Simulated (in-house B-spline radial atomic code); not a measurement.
A calculation on Bh⁺ (an excited or competing configuration): its settings, and results tabulated from the run. Computed with a B-spline radial code for spherical atoms: Dirac-Hartree-Fock, average of configuration, Fermi nucleus of rms radius 5.97332 fm.

Command:
```bash
python run_scf.py task.json out
```
Settings (nuclear radius in fm, mass in u):
```
Z                107
configuration    [Rn] 5f14 6d4 7s1 10p1
hamiltonian      dirac
method           hf
spin_polarised   False
nucleus          fermi
rms_radius       5.97332
atomic_mass      270.13337
speed_of_light   137.035999084
```

Output (hartree, bohr):
```
 radial grid: 89 intervals, B-splines of order 8, outer radius 102 bohr

 iter        energy (Eh)    residual
    1      -41763.004445    3.36e+00
    2      -41768.412627    3.15e-01
    3      -41769.079146    1.01e-01
    4      -41769.111286    4.05e-02
    5      -41769.115487    8.14e-03
    6      -41769.115915    9.55e-04
    7      -41769.115924    6.65e-05
    8      -41769.115924    5.00e-05
    9      -41769.115924    6.01e-06
   10      -41769.115924    4.00e-07

 total energy                    -41769.11592
 kinetic                           56774.4897
 electron-nucleus                -113002.0610
 electron-electron                 14458.4553

 first-order corrections (not in the total)
   Gaunt                            74.0794
   retardation                      -7.6044
   frequency dependence             -2.0734
   self-energy                      68.2381
   Uehling                         -22.2076
   Wichmann-Kroll                    1.3634
   recoil                            0.0433

 orbital      occ     eigenvalue          <r>       <r^2>       <1/r>     <1/r^3>       r_max    small
 1s1/2      2.000     -6256.8643     0.010697 0.000165154     166.112           -    0.005948  1.83e-01
 2s1/2      2.000     -1252.1059    0.0439298  0.00236523     43.7496           -     0.03778  4.47e-02
 2p1/2      2.000     -1214.2183    0.0346031  0.00155936     43.9811           -     0.02544  4.51e-02
 2p3/2      4.000      -905.6402    0.0470748  0.00270742     27.2043     61953.3     0.03653  3.52e-02
 3s1/2      2.000      -335.1266     0.115651   0.0154947     15.5169           -       0.108  1.56e-02
 3p1/2      2.000      -317.4505     0.107525    0.013663     15.4777           -     0.09884  1.57e-02
 3p3/2      4.000      -243.0614     0.129686    0.019616      11.029     16504.5      0.1204  1.28e-02
 3d3/2      4.000      -216.0192      0.11098   0.0144737     10.9087     2965.78     0.09149  1.26e-02
 3d5/2      6.000      -202.6721     0.117167   0.0160053     10.1796     2058.38     0.09691  1.20e-02
 4s1/2      2.000       -95.4126     0.248645   0.0699945      6.6146           -      0.2393  5.97e-03
 4p1/2      2.000       -86.9670      0.24483   0.0684493     6.51838           -      0.2341  5.89e-03
 4p3/2      4.000       -65.9630     0.285023   0.0923903     5.03684     4756.05      0.2734  4.83e-03
 4d3/2      4.000       -52.8475     0.277373   0.0886538     4.85935     829.921      0.2598  4.59e-03
 4d5/2      6.000       -49.2775     0.288566   0.0957218     4.60025     557.335      0.2704  4.35e-03
 5s1/2      2.000       -24.6217     0.500727    0.280471     3.00097           -       0.482  2.13e-03
 5p1/2      2.000       -20.9116     0.512318    0.294955     2.89106           -      0.4889  2.02e-03
 5p3/2      4.000       -15.1992     0.593087    0.394848     2.33188     1256.78      0.5637  1.61e-03
 4f5/2      6.000       -32.0408     0.268922   0.0835891     4.36809     148.162       0.223  3.98e-03
 4f7/2      8.000       -31.0240     0.274169   0.0867269     4.27159     135.525      0.2275  3.88e-03
 5d3/2      4.000        -9.7298     0.637375    0.460947     2.11652     193.168      0.5887  1.37e-03
 5d5/2      6.000        -8.8793     0.663666    0.499475     2.01115     126.757      0.6115  1.28e-03
 6s1/2      2.000        -4.7862      1.06658     1.27161     1.29237           -       0.986  5.75e-04
 6p1/2      2.000        -3.4683      1.15152     1.48933     1.18471           -       1.046  4.96e-04
 6p3/2      4.000        -2.3522      1.39337      2.1816     0.93404     212.501       1.244  3.35e-04
 5f5/2      6.000        -2.4880     0.815232    0.780673     1.59711     22.6828      0.6799  8.52e-04
 5f7/2      8.000        -2.3296     0.836448    0.823015     1.55374     20.2276       0.694  8.14e-04
 6d3/2      1.600        -0.9415      1.89381     4.12295     0.67758     18.9702       1.564  1.77e-04
 6d5/2      2.400        -0.8812      2.00465     4.61209    0.634335     11.5525       1.656  1.55e-04
 7s1/2      1.000        -0.8810      2.64711     7.82303    0.482237           -       2.367  9.42e-05
 10p1/2     0.333        -0.0702      21.0331     493.492   0.0640414           -       22.46  3.39e-06
 10p3/2     0.667        -0.0655      22.5765     568.531   0.0596804     1.05226       24.25  3.04e-06
```

Run time, properties included: 3.6 s on 1 thread of Arm Neoverse V2, on a shared host.

For the Dirac Hamiltonian the kinetic term is c α·p + (β - 1)c².
